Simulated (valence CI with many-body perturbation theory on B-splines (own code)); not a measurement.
Values are calculated unless marked as measured or tabulated.
# Level structure of Fr⁷⁴⁺

Method: relativistic CI+MBPT: three valence electrons over a frozen Dirac-Fock core [Ne], radial functions for each j: 9 s, 9 p, 8 d, 6 f, 3 g, 1 h, with the one-electron correlation potential Σ1 (screened to all orders), the two-electron term Σ2, the three-electron term Σ3, Breit, model QED; selected single and double excitations, second order for the rest (own B-spline code, finite nucleus).

No measured spectrum was set against this ion. As an estimate, large intervals hold to a few tenths of a per cent, small ones and those within an open d or f shell to about a per cent.

Levels 1 to 33 of 33, with energies above the lowest level, (3s^2 3p1/2) J=1/2. "Leading %" is the weight of the configuration and term that name the level; weights of strongly mixed levels are sums over their largest components and can fall short. In the jj column 3d3/2^4 stands for four electrons in 3d with j = 3/2.

```csv
No.,Configuration,Term,J,E (Ry),Leading %,Leading jj,Second component
1,3s2 3p,2P°,1/2,0.00,100,3s^2 3p1/2 (100 %),
2,3s 3p2,4P,1/2,16.17,49,3s 3p1/2^2 (100 %),32 % 3s 3p2 2S
3,3s2 3p,2P°,3/2,58.62,99,3s^2 3p3/2 (99 %),
4,3s 3p2,4P,3/2,71.93,87,3s 3p1/2 3p3/2 (99 %),10 % 3s 3p2 2D
5,3s 3p2,2D,5/2,73.62,64,3s 3p1/2 3p3/2 (99 %),36 % 3s 3p2 4P
6,3s 3p2,2D,3/2,75.29,42,3s 3p1/2 3p3/2 (75 %),29 % 3s 3p2 2P
7,3s 3p2,2P,1/2,76.38,68,3s 3p1/2 3p3/2 (100 %),31 % 3s 3p2 4P
8,3s2 3d,2D,3/2,80.00,74,3s^2 3d3/2 (74 %),16 % 3s 3p2 2D
9,3s 3p 3d,4F°,3/2,90.63,51,3s 3p1/2 3d3/2 (77 %),13 % 3s 3p 3d 2D°
10,3s2 3d,2D,5/2,91.70,98,3s^2 3d5/2 (98 %),
11,3p3,2P°,3/2,91.96,28,3p1/2^2 3p3/2 (57 %),26 % 3s 3p 3d 4F°
12,3s 3p 3d,4F°,5/2,92.61,39,3s 3p1/2 3d3/2 (99 %),35 % 3s 3p 3d 2F°
13,3s 3p 3d,4D°,1/2,95.10,54,3s 3p1/2 3d3/2 (100 %),40 % 3s 3p 3d 2P°
14,3s 3p 3d,4D°,3/2,96.01,27,3s 3p1/2 3d3/2 (81 %),22 % 3s 3p 3d 2P°
15,3s 3p 3d,4P°,5/2,105.34,38,3s 3p1/2 3d5/2 (100 %),32 % 3s 3p 3d 4D°
16,3s 3p 3d,2F°,7/2,106.73,38,3s 3p1/2 3d5/2 (100 %),38 % 3s 3p 3d 4F°
17,3s 3p 3d,2F°,5/2,107.63,50,3s 3p1/2 3d5/2 (99 %),23 % 3s 3p 3d 2D°
18,3s 3p 3d,2P°,3/2,107.96,38,3s 3p1/2 3d5/2 (96 %),32 % 3s 3p 3d 2D°
19,3p2 3d,2D,3/2,110.46,43,3p1/2^2 3d3/2 (99 %),33 % 3p2 3d 4F
20,3p2 3d,2D,5/2,124.67,35,3p1/2^2 3d5/2 (99 %),19 % 3p2 3d 4D
21,3s 3p2,4P,5/2,131.54,63,3s 3p3/2^2 (100 %),36 % 3s 3p2 2D
22,3s 3p2,2S,1/2,134.96,67,3s 3p3/2^2 (99 %),20 % 3s 3p2 4P
23,3s 3p2,2P,3/2,135.60,59,3s 3p3/2^2 (99 %),32 % 3s 3p2 2D
24,3p3,2D°,5/2,148.86,57,3p1/2 3p3/2^2 (57 %),16 % 3s 3p 3d 2D°
25,3p3,4S°,3/2,149.54,48,3p1/2 3p3/2^2 (87 %),40 % 3p3 2D°
26,3p3,2P°,1/2,150.98,54,3p1/2 3p3/2^2 (54 %),32 % 3s 3p 3d 4P°
27,3s 3p 3d,4D°,3/2,151.28,42,3s 3p3/2 3d3/2 (93 %),30 % 3s 3p 3d 4P°
28,3s 3p 3d,4P°,1/2,151.52,50,3s 3p3/2 3d3/2 (72 %),26 % 3p3 2P°
29,3s 3p 3d,2F°,7/2,151.90,44,3s 3p3/2 3d3/2 (98 %),42 % 3s 3p 3d 4F°
30,3s 3p 3d,4D°,5/2,151.95,29,3s 3p3/2 3d3/2 (70 %),27 % 3p3 2D°
31,3s 3p 3d,2D°,3/2,154.63,58,3s 3p3/2 3d3/2 (92 %),17 % 3s 3p 3d 4P°
32,3s 3p 3d,2F°,5/2,155.61,60,3s 3p3/2 3d3/2 (87 %),12 % 3p3 2D°
33,3s 3p 3d,2P°,1/2,156.26,57,3s 3p3/2 3d3/2 (81 %),19 % 3s 3p 3d 4D°
```

The ionisation energy to 3s2 1S_0 of the next ion comes out as 10070 eV (NIST: 10070 ± 90 eV (theoretical)). All 33 levels together are meant to be complete up to 160.81 Ry.

Run time: the run behind this took 27 s of wall time on one thread of Arm Neoverse N1. The host was shared with other jobs, which can slow a run.
